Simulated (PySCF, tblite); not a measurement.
Isomers of C6H7NOSi, one GFN2-xTB conformer each. Single-point energies are computed at PBE0/pcSseg-1 (PySCF, gas phase, no added dispersion term), electronic only.

```csv
SMILES,GFN2-xTB relative energy (kJ/mol)
C[SiH2]c1ccc(C#N)o1,81.8
C#CC#C[SiH2]N(C)C=O,196.4
N#C/C=C1\CC=C[SiH2]O1,0.0
```

Conformers: `[CH3:1][SiH2:2][c:3]1[cH:4][cH:5][c:6]([C:7]#[N:8])[o:9]1` with C1–Si2–C3–C4 -128°; `[CH:1]#[C:2][C:3]#[C:4][SiH2:5][N:6]([CH3:7])[CH:8]=[O:9]` with C4–Si5–N6–C7 0°, Si5–N6–C8–O9 0°; `[N:1]#[C:2]/[CH:3]=[C:4]1\[CH2:5][CH:6]=[CH:7][SiH2:8][O:9]1` with C3–C4–C5–C6 133°, C4–C5–C6–C7 42°, C6–C7–Si8–O9 -25°, C7–Si8–O9–C4 20°.

Task: What does PBE0/pcSseg-1 give for the same structures?

Result: 
| SMILES | PBE0/pcSseg-1 E (Eh) | PBE0/pcSseg-1 (kJ/mol) | GFN2-xTB (kJ/mol) | point group |
| --- | --- | --- | --- | --- |
| N#C/C=C1\CC=C[SiH2]O1 | -651.70414 | 0.0 | 0.0 | C1 |
| C[SiH2]c1ccc(C#N)o1 | -651.69219 | 31.4 | 81.8 | C1 |
| C#CC#C[SiH2]N(C)C=O | -651.62521 | 207.2 | 196.4 | – |

Both levels put the same isomer lowest; measured from each level's own lowest isomer, the values differ by up to 50.4 kJ/mol (C[SiH2]c1ccc(C#N)o1: 81.8 against 31.4). As drawn, the lowest has a C≡N group, an Si–O bond and a C=C bond outside aromatic rings, which the highest lacks; the highest has a C=O bond, a C≡C bond and a C(=O)–N unit, which the lowest lacks.

Task: Which frontier levels, dipoles and rotational constants go with these structures?

Result: 
```csv
SMILES,"HOMO (eV, PBE0/pcSseg-1)",LUMO (eV),dipole (D),"A, B, C (MHz)"
N#C/C=C1\CC=C[SiH2]O1,-7.11,-1.10,5.47,"3410, 872.1, 722.5"
C[SiH2]c1ccc(C#N)o1,-7.26,-1.55,4.68,"3083, 769.7, 648.0"
C#CC#C[SiH2]N(C)C=O,-7.66,-1.36,3.71,"4226, 576.9, 512.5"
```

Task: What happens when harmonic zero-point energies from GFN2-xTB frequencies are added?

Result: 
```csv
SMILES,ZPE (kJ/mol),electronic (kJ/mol),with ZPE (kJ/mol)
N#C/C=C1\CC=C[SiH2]O1,291.4,0.0,0.0
C[SiH2]c1ccc(C#N)o1,288.7,31.4,28.7
C#CC#C[SiH2]N(C)C=O,280.3,207.2,196.2
```

The zero-point energies span 11.1 kJ/mol. The order is unchanged.

Wall time of the runs with 16 atoms in the input: PBE0/pcSseg-1 NMR shielding in PySCF (3 runs), 56 to 76 s each. They ran on one thread of AMD EPYC or Arm Neoverse N1. The hosts were shared with other jobs, which can slow a run.
